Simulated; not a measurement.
Species: Cu3+. Configuration: [Ar] 3d6 4s2 (not the ground configuration). Calculated with a radial shooting solver on a logarithmic mesh with Libxc functionals: non-relativistic Kohn-Sham, r2SCAN, spin-polarised, spherical densities, point nucleus; open shells are filled with parallel spins first; meta-GGA in the generalised Kohn-Sham scheme.

Normalised radial functions P(r) = r R(r), r in bohr:

r	3s down	4p down
0.003833	0.1255	0.0013
0.005718	0.1769	0.0028
0.008462	0.2407	0.0058
0.01262	0.3149	0.0122
0.01868	0.3812	0.0244
0.02787	0.4075	0.0476
0.04125	0.3365	0.0858
0.06154	0.1032	0.1418
0.09107	-0.2822	0.1996
0.1359	-0.6550	0.2163
0.2011	-0.6270	0.1223
0.2999	0.0654	-0.1094
0.4439	1.0041	-0.3356
0.6622	1.3228	-0.2941
0.9801	0.8262	0.1072
1.462	0.2439	0.6106
2.164	0.0321	0.7506
3.228	0.0012	0.4233
4.777	0.0000	0.0951
7.127	0.0000	0.0064

3s down: eigenvalue -176.00 eV, 2 radial nodes at r = 0.0692, 0.292 bohr, <r> = 0.704 bohr, 90 % of the charge inside 1.05 bohr. 4p down (empty): eigenvalue -29.858 eV, 2 radial nodes at r = 0.254, 0.901 bohr, <r> = 2.22 bohr, 90 % of the charge inside 3.22 bohr.

Timing: the run behind this took 0.15 s of wall time on one thread (processor not recorded).
